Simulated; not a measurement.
The numbers below are computed, except where a source is named.
Te3+, 49 electrons, occupied as [Kr] 4d10 5s2 5p1.

Code: a radial shooting solver on a logarithmic mesh with Libxc functionals. Model: Dirac Kohn-Sham, LDA (Slater exchange, VWN5 correlation), spin-unpolarised, spherical densities, point nucleus; open shells fill j = l - 1/2 first.

Energy parts (Ry):
part                        energy
total                 -13578.36522
kinetic                14357.16682
electron-nucleus      -32886.68988
Hartree                 5290.06107
exchange-correlation    -338.90322

Orbitals (lengths in bohr, moments of r in powers of bohr; r(max) is where P^2 peaks):
orbital,occ.,eigenvalue (Ry),<r^2>,r(max)
1s1/2,2,-2322.737,0.001050,0.01795
2s1/2,2,-358.0843,0.01690,0.1016
2p1/2,2,-335.8162,0.01251,0.07795
2p3/2,4,-315.6687,0.01380,0.08267
3s1/2,2,-73.05147,0.1189,0.2932
3p1/2,2,-63.88021,0.1136,0.2794
3p3/2,4,-60.12612,0.1218,0.2900
3d3/2,4,-43.88590,0.1031,0.2358
3d5/2,6,-43.09996,0.1055,0.2389
4s1/2,2,-14.30704,0.6607,0.7008
4p1/2,2,-11.14895,0.7317,0.7207
4p3/2,4,-10.42705,0.7854,0.7455
4d3/2,4,-5.37593,1.078,0.8048
4d5/2,6,-5.26625,1.105,0.8138
5s1/2,2,-3.16060,4.115,1.725
5p1/2,1,-2.40652,5.304,1.933
5p3/2,0,-2.31421,5.646,2.001
5d3/2,0,-1.32191,10.49,2.699
5d5/2,0,-1.31144,10.65,2.723
6s1/2,0,-1.21276,18.22,3.868
6p1/2,0,-0.97747,23.82,4.423
6p3/2,0,-0.95180,24.99,4.539
4f5/2,0,-0.87075,11.25,2.582
4f7/2,0,-0.86951,11.32,2.591

The highest occupied level is 5p1/2 at -32.742 eV. For comparison, the ionisation energy in NIST's Atomic Spectra Database is 37.416 eV (measured). In exact Kohn-Sham theory the highest level is minus the ionisation energy, but local and semilocal functionals leave it too shallow, through self-interaction and a potential that decays too fast; potentials with the right tail come closer. Summed over all electrons, <r^2> = 32.52 bohr^2, which gives a Langevin (diamagnetic) susceptibility term of -25.8 x 10^-6 cm^3/mol. The density falls to 0.001 e/bohr^3 at r = 3.58 bohr.

Beside tabulated values, note that spin-unpolarised runs miss the spin-polarisation part of the exchange energy of open shells.

Run time: the run behind this took 0.13 s of wall time on one thread (processor not recorded).
